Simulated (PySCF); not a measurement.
Substituent effects on chemical shifts

Parent skeleton `[CH3:1][CH2:2][S+:3]([CH3:4])[CH2:5][F:6]`; one hydrogen on atom 2 is replaced by X. Hydrogens on one atom are averaged.

Calculated, not measured (PySCF 2.14.0 with density-fitted response routines): NMR shieldings at PBE0/pcSseg-1/GIAO, geometry from GFN2-xTB. Rapidly exchanging positions averaged, one computed conformer, no relativistic terms, gas phase.

References, each an isolated molecule treated in the same way: 13C (186.93 ppm) and 1H (31.72 ppm) vs TMS; CS2 for 33S (503.73 ppm); 19F (170.95 ppm) vs CFCl3.

(1) Order these by the shift of C4, most shielded first.
A. X = COCH3
B. X = OC2H5
C. X = COOCH3
D. X = iPr

(2) Order these by the shift of F6, most shielded first.
A. X = OC2H5
B. X = CH2NH2
C. X = COCH3
D. X = iPr

(3) Order these by the shift of C2, most shielded first.
A. X = CH3
B. X = COOCH3
C. X = iPr
D. X = CH2NH2
E. X = COCH3
F. X = OC2H5

Results:

(1) B (13.8 ppm), A (20.1 ppm), D (23.5 ppm), C (29.7 ppm).

(2) B (-245.8 ppm), A (-237.1 ppm), D (-233.7 ppm), C (-229.1 ppm).

(3) A (64.0 ppm), D (68.5 ppm), C (72.4 ppm), B (79.2 ppm), E (84.5 ppm), F (130.4 ppm).

Unscaled 19F shifts against computed CFCl3 carry errors that often reach 10 to 50 ppm.

Timing: 6 timed runs behind this (PBE0/pcSseg-1 NMR shielding; inputs of 19 to 25 atoms) took 47 s to 3.1 min of wall time each (median 88 s), on one thread of various Arm Neoverse and Intel Xeon processors. The hosts were shared with other jobs, which can slow a run.
